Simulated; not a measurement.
The einsteinium ion Es26+, 73 electrons, occupied as [Xe] 4f14 5d5. Method: scalar-relativistic Kohn-Sham, LDA (Slater exchange, VWN5 correlation), spin-polarised, spherical densities, finite nucleus; open shells are filled with parallel spins first (spin-orbit coupling, left out, can overturn this in heavy ions); Fermi nuclear charge, rms radius 5.85 fm (estimated from 0.836 A^(1/3) + 0.57 fm); computed with a radial shooting solver on a logarithmic mesh with Libxc functionals.

Normalised radial functions P(r) = r R(r), r in bohr:

r          4f up    5s up
0.001124  0.0000   0.2167
0.001463  0.0000   0.2488
0.001905  0.0000   0.2813
0.002481  0.0000   0.3114
0.00323   0.0000   0.3348
0.004207  0.0000   0.3450
0.005477  0.0001   0.3334
0.007132  0.0002   0.2895
0.009287  0.0005   0.2026
0.01209   0.0012   0.0664
0.01575   0.0030  -0.1142
0.0205    0.0075  -0.3120
0.0267    0.0181  -0.4687
0.03477   0.0422  -0.4978
0.04527   0.0942  -0.3167
0.05895   0.1982   0.0796
0.07676   0.3876   0.5309
0.09995   0.6928   0.7098
0.1301    1.1097   0.3315
0.1695    1.5572  -0.4687
0.2207    1.8669  -0.9989
0.2873    1.8607  -0.5698
0.3741    1.4964   0.6325
0.4872    0.9328   1.5656
0.6344    0.4246   1.4937
0.826     0.1292   0.7864
1.076     0.0232   0.2255
1.401     0.0021   0.0315
1.824     0.0001   0.0018

4f up: eigenvalue -1206.2 eV, 0 radial nodes, <r> = 0.305 bohr, 90 % of the charge inside 0.467 bohr. 5s up: eigenvalue -1050.8 eV, 4 radial nodes at r = 0.0134, 0.0563, 0.146, 0.329 bohr, <r> = 0.557 bohr, 90 % of the charge inside 0.779 bohr.

Cost: the run behind this needed 0.27 s on one thread (processor not recorded).
